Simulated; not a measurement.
Ideal-gas functions of BClH4SSi, SMILES `S[SiH2]BCl` at 400 K and 1 bar, from a frequency run at PBE0-D4/def2-TZVP.

Molar mass 110.45 g/mol, point group C1 (symmetry number 1), electronic degeneracy 1, moments of inertia 78.761, 334.881, 384.463 u Å². Harmonic wavenumbers (cm⁻¹, unscaled): 44, 114, 176, 222, 467, 505, 576, 677, 689, 774, 836, 859, 932, 1060, 2215, 2236, 2645, 2705.

Use S(trans) = R[1.5 ln M + 2.5 ln T − 1.1517]; rotational temperatures θ = 24.2544 K / I; S(rot) = R[ln(√π/σ · √(T³/θAθBθC)) + 1.5]; for each mode x = 1.438777 ν̃/T, S = R[x/(eˣ − 1) − ln(1 − e⁻ˣ)] and H = RT x/(eˣ − 1); 1 cm⁻¹ = 0.0119627 kJ/mol; R = 8.31446 J/(mol·K).

Q: By hand: the entropy, in J/(mol·K).

A: Translation 173.6. Rotation: θ = 0.3079, 0.0724, 0.0631 K, giving 119.3. Vibration, mode by mode: 23.65, 15.78, 12.25, 10.40, 4.92, 4.41, 3.60, 2.71, 2.62, 2.05, 1.72, 1.61, 1.31, 0.90, 0.03, 0.02, 0.01, 0.01, in all 88.0. Electronic 0.0. Sum 380.9 J/(mol·K).

Q: By hand: H − E and G − E in kJ/mol, counted from the electronic energy.

A: Zero-point energy ½ × 17732 × 0.0119627 = 106.1; thermal vibration 17.6; translation, rotation and pV give 4 RT = 13.3. H − E = 137.0 kJ/mol, and G − E = 137.0 − 400 × 380.9/1000 = -15.4 kJ/mol.

Vibration gives 23 % of the entropy, 39.4 J/(mol·K) of it from the modes under 150 cm⁻¹: soft modes count most, and the harmonic formula is weakest for them. The sum counts one conformer and one mirror image; others add a mixing term.

Wall-clock times of runs on this molecule (8 atoms): PBE0-D4/def2-TZVP relaxation, 36 s; PBE0-D4/def2-TZVP vibrational analysis, 93 s. They ran on 2 threads of AMD EPYC 9R14. The hosts were shared, and the program was a development build.
